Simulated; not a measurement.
Reactions of CH₄ClFSeSi (`C[Si](F)(Cl)[SeH]`).

Program: an electronic-structure code. Geometries: PBE0-D4/def2-TZVP. ΔE: electronic, gas phase. CCSD(T)/CBS is the MP2 limit (def2-TZVPP, def2-QZVPP) plus CCSD(T) − MP2 in def2-TZVPP, frozen cores. This one scheme is used for every species, atoms too. Open shells (•) are unrestricted, without spin–orbit coupling. Spin–orbit coupling would lower the free atoms: a little for C, Cl, F, Si; clearly for Se. For Se outer-core shells are correlated without core-valence functions, so the limit isn't a true one: a few kJ/mol of doubt a bond, and 10 to 20 or more in all where bonds break to atoms. Scalar relativity is left out up to krypton. One conformer a species, not always the lowest.

Problem. Order these by ΔE at CCSD(T)/CBS, lowest first. (An estimate is asked.)
A. `C[Si](F)(Cl)[SeH]` + `CCOBF` → `CCO[Si](C)(F)Cl` + `FB[SeH]`
B. `C[Si](F)(Cl)[SeH]` → C• + Cl• + F• + 4 H• + Se• + Si•
C. `C[Si](F)(Cl)[SeH]` → Cl• + `C[Si](F)[SeH]`•
D. `C[Si](F)(Cl)[SeH]` + `N=C=O` → `C[Si](F)(Cl)N=C=O` + H₂Se
E. `C[Si](F)(Cl)[SeH]` + `F[SiH3]` → `F[SiH2][SeH]` + `C[SiH](F)Cl`
F. `C[Si](F)(Cl)[SeH]` + H₂ → `C[SiH](F)[SeH]` + HCl
G. `C[Si](F)(Cl)[SeH]` + H₂ → H₂Se + `C[SiH](F)Cl`
H. `C[Si](F)(Cl)[SeH]` + `BBCl` → `ClBB[SeH]` + `C[SiH](F)Cl`

Solution. D (-40.2 kJ/mol), H (-31.9 kJ/mol), E (-2.9 kJ/mol), A (+23.4 kJ/mol), G (+46.9 kJ/mol), F (+86.5 kJ/mol), C (+488.5 kJ/mol), B (+3249.0 kJ/mol).

Largest T1 diagnostic: 0.018, for `N=C=O`.

Wall-clock times of runs on species here (2 to 15 atoms): PBE0-D4/def2-TZVPP single point (16 runs), 0.05 to 7.5 s each on 2 to 4 threads, plus one NVIDIA H100 GPU for 2 of the runs; PBE0-D4/def2-TZVP vibrational analysis (15 runs), 0.15 s to 5.4 min each on 2 to 4 threads, plus one NVIDIA H100 GPU for 2 of the runs. They ran on various AMD EPYC and Arm Neoverse processors (where recorded). Some hosts and some GPUs were shared, so the times are rough. The program was a development build.
